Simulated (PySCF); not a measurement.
Isomers of C8H11N.

All values: CAM-B3LYP/def2-SVPD (PySCF) at PBE0-D3(BJ)/def2-SVP geometries, gas phase, one conformer each. Core orbitals are frozen in the response; Δα² is half the sum of the squared differences of the principal polarisabilities.

Question: Rank by HOMO–LUMO gap, highest first.
A. `[CH3:1][CH:2]([CH3:3])[c:4]1[cH:5][cH:6][n:7][cH:8][cH:9]1` with C1–C2–C4–C5 -62°
B. `[CH3:1][N:2]([CH3:3])[C@@:4]12[CH:5]=[CH:6][C@H:7]3[C@@H:8]1[C@@H:9]23` with C1–N2–C4–C5 -66°
C. `[CH3:1][CH2:2][NH:3][c:4]1[cH:5][cH:6][cH:7][cH:8][cH:9]1` with C1–C2–N3–C4 -178°, C2–N3–C4–C5 -12°
D. `[CH2:1]=[CH:2][C:3](=[CH2:4])/[CH:5]=[CH:6]/[CH:7]=[N:8]/[CH3:9]` with C1–C2–C3–C4 -154°, C2–C3–C5–C6 19°, C5–C6–C7–N8 -179°
E. `Cc1cccc(C)c1N`
F. `[CH3:1][c:2]1[cH:3][cH:4][c:5]([CH2:6][NH2:7])[cH:8][cH:9]1` with C4–C5–C6–N7 -88°, C5–C6–N7–H -57° and 58° (4-methylbenzylamine)

Answer: A (9.14 eV), B (8.92 eV), F (8.63 eV), E (8.17 eV), C (7.87 eV), D (7.02 eV).

Question: Rank by mean static polarisability, highest first.
A. `[CH3:1][c:2]1[cH:3][cH:4][c:5]([CH2:6][NH2:7])[cH:8][cH:9]1` with C4–C5–C6–N7 -88°, C5–C6–N7–H -57° and 58° (4-methylbenzylamine)
B. `[CH2:1]=[CH:2][C:3](=[CH2:4])/[CH:5]=[CH:6]/[CH:7]=[N:8]/[CH3:9]` with C1–C2–C3–C4 -154°, C2–C3–C5–C6 19°, C5–C6–C7–N8 -179°
C. `[CH3:1][N:2]([CH3:3])[C@@:4]12[CH:5]=[CH:6][C@H:7]3[C@@H:8]1[C@@H:9]23` with C1–N2–C4–C5 -66°
D. `[CH3:1][CH2:2][NH:3][c:4]1[cH:5][cH:6][cH:7][cH:8][cH:9]1` with C1–C2–N3–C4 -178°, C2–N3–C4–C5 -12°
E. `[CH3:1][CH:2]([CH3:3])[c:4]1[cH:5][cH:6][n:7][cH:8][cH:9]1` with C1–C2–C4–C5 -62°

Answer: B (18.21 Å³), D (15.62 Å³), A (15.28 Å³), E (14.62 Å³), C (13.70 Å³).

Question: Rank by polarisability anisotropy Δα, highest first.
A. `[CH3:1][c:2]1[cH:3][cH:4][c:5]([CH2:6][NH2:7])[cH:8][cH:9]1` with C4–C5–C6–N7 -88°, C5–C6–N7–H -57° and 58°
B. `[CH2:1]=[CH:2][C:3](=[CH2:4])/[CH:5]=[CH:6]/[CH:7]=[N:8]/[CH3:9]` with C1–C2–C3–C4 -154°, C2–C3–C5–C6 19°, C5–C6–C7–N8 -179°
C. `[CH3:1][CH2:2][NH:3][c:4]1[cH:5][cH:6][cH:7][cH:8][cH:9]1` with C1–C2–N3–C4 -178°, C2–N3–C4–C5 -12°
D. `[CH3:1][CH:2]([CH3:3])[c:4]1[cH:5][cH:6][n:7][cH:8][cH:9]1` with C1–C2–C4–C5 -62°
E. `[CH3:1][N:2]([CH3:3])[C@@:4]12[CH:5]=[CH:6][C@H:7]3[C@@H:8]1[C@@H:9]23` with C1–N2–C4–C5 -66°

Answer: B (15.08 Å³), C (9.74 Å³), A (8.32 Å³), D (6.02 Å³), E (3.35 Å³).

All values together:

| SMILES | μ (D) | HOMO (eV) | LUMO (eV) | α (Å³) | Δα (Å³) | ΔSCF removal energy (eV) |
| --- | --- | --- | --- | --- | --- | --- |
| CCNc1ccccc1 | 1.98 | -6.84 | 1.03 | 15.62 | 9.74 | 7.44 |
| Cc1ccc(CN)cc1 | 1.74 | -7.90 | 0.73 | 15.28 | 8.32 | 8.53 |
| Cc1cccc(C)c1N | 1.73 | -6.95 | 1.22 | 15.39 | 8.45 | 7.57 |
| CC(C)c1ccncc1 | 2.88 | -8.74 | 0.40 | 14.62 | 6.02 | 9.36 |
| C=CC(=C)/C=C/C=N/C | 1.61 | -7.69 | -0.67 | 18.21 | 15.08 | – |
| CN(C)[C@@]12C=C[C@H]3[C@@H]1[C@H]32 | 0.38 | -7.62 | 1.30 | 13.70 | 3.35 | – |

Conformers: `[CH3:1][CH2:2][NH:3][c:4]1[cH:5][cH:6][cH:7][cH:8][cH:9]1` with C1–C2–N3–C4 -178°, C2–N3–C4–C5 -12°; `[CH3:1][c:2]1[cH:3][cH:4][c:5]([CH2:6][NH2:7])[cH:8][cH:9]1` with C4–C5–C6–N7 -88°, C5–C6–N7–H -57° and 58°; `[CH3:1][CH:2]([CH3:3])[c:4]1[cH:5][cH:6][n:7][cH:8][cH:9]1` with C1–C2–C4–C5 -62°; `[CH2:1]=[CH:2][C:3](=[CH2:4])/[CH:5]=[CH:6]/[CH:7]=[N:8]/[CH3:9]` with C1–C2–C3–C4 -154°, C2–C3–C5–C6 19°, C5–C6–C7–N8 -179°; `[CH3:1][N:2]([CH3:3])[C@@:4]12[CH:5]=[CH:6][C@H:7]3[C@@H:8]1[C@@H:9]23` with C1–N2–C4–C5 -66°.

A dash marks a removal energy that wasn't run or isn't settled.

Time and hardware: 6 timed runs behind this (TDDFT CAM-B3LYP/def2-SVPD; inputs of 20 atoms) needed 2.7 to 7.4 min of wall time each (median 4.6 min), on one thread (processor not recorded).
